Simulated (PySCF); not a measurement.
Here is a job for PySCF.
```python
from pyscf import gto, scf, dft

mol = gto.Mole()
mol.atom = '''
    C     0.02026430    0.75833993    0.00748046
    C    -0.02026430   -0.75833993   -0.00748046
    O     1.03960208    1.38537393    0.03158832
    H    -0.97907997    1.22841153   -0.00597192
    O    -1.03960208   -1.38537393   -0.03158832
    H     0.97907997   -1.22841153    0.00597192
'''
mol.basis = 'def2-tzvp'
mol.verbose = 3
mol.build()

mf = dft.RKS(mol)
mf.xc = 'b97m_v'
mf.kernel()
```

Question: Estimate the number of basis functions that B97M-V/def2-TZVP in PySCF returns for this input.

Answer: 136

Question: Predict the HOMO-LUMO gap from B97M-V/def2-TZVP.

Answer: 2.71 eV

Question: What total energy does B97M-V/def2-TZVP give?

Answer: -227.869978 Ha

Question: Predict the Mulliken (on the basis functions themselves) charges in atom order from B97M-V/def2-TZVP.

Answer: C1 0.23, C2 0.23, O3 -0.29, H4 0.07, O5 -0.29, H6 0.07

Question: What is the computed dipole moment (B97M-V/def2-TZVP)?

Answer: 0.00 D

Question: What HOMO energy does B97M-V/def2-TZVP give?

Answer: -6.74 eV
